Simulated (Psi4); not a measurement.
beryllium atom (Be), singlet.

Here is a job for Psi4.
```
memory 2 GB

molecule mol {
0 1
  Be    0.000000    0.000000    0.000000
}

set basis 6-31g*
set reference rks

energy('pbe')
print_variables()
```

**Question.** What does this run give for the number of basis functions, total energy?

**Answer.** 
- number of basis functions: 15
- total energy: -14.6255 Eh
